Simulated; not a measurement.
Values are calculated unless marked as measured or tabulated.
Isoelectronic series with 26 electrons, each ion in its NIST ground configuration. Code: a radial shooting solver on a logarithmic mesh with Libxc functionals. Model: scalar-relativistic Kohn-Sham, r2SCAN, spin-polarised, spherical densities, finite nucleus; open shells are filled with parallel spins first (spin-orbit coupling, left out, can overturn this in heavy ions); meta-GGA in the generalised Kohn-Sham scheme; Fermi nuclear charge, rms radius of each element as measured or else 0.836 A^(1/3) + 0.57 fm. Total energies (hartree) and orbital eigenvalues (hartree) (* marks an orbital that is empty in some or all of the ions):

ion    configuration  E (hartree)    3d down   4s down*     4s up*
Fe      [Ar] 3d6 4s2  -1272.81178   -0.16541   -0.18556   -0.21536
Se8+        [Ar] 3d8  -2408.36025   -7.50239   -4.62328   -4.67296
Mo16+       [Ar] 3d8  -3939.12372  -22.87194  -13.65803  -13.73650
Sn24+       [Ar] 3d8  -5877.37754  -45.52911  -27.04535  -27.15291
Ce32+       [Ar] 3d8   -8241.4940  -75.42666  -44.91705  -45.05441
Dy40+       [Ar] 3d8  -11055.7075  -112.5888  -67.49900  -67.66733
W48+        [Ar] 3d8  -14351.7712  -157.0703  -95.10875  -95.30971
Pb56+       [Ar] 3d8  -18171.1870  -208.9467  -128.1774  -128.4133
Th64+       [Ar] 3d8  -22568.6624  -268.3102  -167.2887  -167.5626
Cf72+       [Ar] 3d8  -27620.4029  -335.2675  -213.2609  -213.5770
Sg80+       [Ar] 3d8  -33430.7017  -409.9399  -267.2370  -267.6011

3d down drops below 4s down between Fe and Se8+.

Run times: 11 timed runs behind this needed 0.16 to 0.23 s of wall time each (median 0.18 s), on one thread (processor not recorded).
